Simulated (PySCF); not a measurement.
These 5 structures share the formula C5H12BN. Level of theory: PBE0-D3(BJ)/def2-SVP geometry optimisation, gas phase in PySCF. One conformer each; no zero-point energy, no entropy. No frequencies were run at this level. Point groups hold within 0.08 Å.

Question: Rank from lowest to highest electronic energy at this level (kJ/mol).
A. B(CNMe)Me3 (`C[N+]#[C-]->B(C)(C)C`)
B. `[CH2:1]=[CH:2][CH2:3][BH:4][N:5]([CH3:6])[CH3:7]` with C1–C2–C3–B4 -116°, C2–C3–B4–N5 87°
C. `[NH2:1][BH:2][CH:3]1[CH2:4][CH2:5][CH2:6][CH2:7]1` with N1–B2–C3–C4 122°, B2–C3–C4–C5 164°, C3–C4–C5–C6 -32°, C4–C5–C6–C7 9°, C5–C6–C7–C3 17°
D. `[CH3:1][BH:2][N:3]1[CH2:4][CH2:5][CH2:6][CH2:7]1` with C1–B2–N3–C4 180°, B2–N3–C4–C5 -155°, N3–C4–C5–C6 -37°, C4–C5–C6–C7 38°, C5–C6–C7–N3 -25°
E. `[CH2:1]=[C:2]([CH3:3])[BH:4][N:5]([CH3:6])[CH3:7]` with C1–C2–B4–N5 -54°

Answer: C (0.0), D (22.7), E (121.0), B (130.1), A (198.6).

Neighbours about 10 kJ/mol apart or less (C=C(C)BN(C)C and C=CCBN(C)C) can change places with a better method, another conformer or zero-point energy.

```tsv
SMILES	E (Eh)	E rel (kJ/mol)	dipole (D)	point group	A, B, C (MHz)
NBC1CCCC1	-276.88384	0.0	1.92	near Cs	5935, 1535, 1340
CBN1CCCC1	-276.87519	22.7	2.05	C1	5729, 1784, 1449
C=C(C)BN(C)C	-276.83776	121.0	1.61	C1	4776, 1489, 1284
C=CCBN(C)C	-276.83428	130.1	1.75	C1	4841, 1426, 1259
C[N+]#[C-]->B(C)(C)C	-276.80820	198.6	6.40	C3v	3824, 1315, 1314
```

Q: How do the relative energies change in single points at PBE0/pcSseg-1 (no added dispersion term) on the same geometries?

A: 
```tsv
SMILES	PBE0-D3(BJ)/def2-SVP (kJ/mol)	PBE0/pcSseg-1 (kJ/mol)	shift
NBC1CCCC1	0.0	0.0	0.0
CBN1CCCC1	22.7	22.7	0.0
C=C(C)BN(C)C	121.0	111.7	-9.3
C=CCBN(C)C	130.1	121.2	-8.9
C[N+]#[C-]->B(C)(C)C	198.6	184.9	-13.7
```

Each column counts from its own lowest isomer. The order is unchanged; the largest shift is 13.7 kJ/mol.

Wall time of the runs with 19 atoms in the input: PBE0/pcSseg-1 NMR shielding (5 runs), 19 to 32 s each; PBE0-D3(BJ)/def2-SVP geometry optimisation (5 runs), 66 s to 1.8 min each. They ran on one thread of Arm Neoverse V1 or Arm Neoverse V2 (where recorded). Each time covers all that its run computed. Some hosts were shared with other jobs.
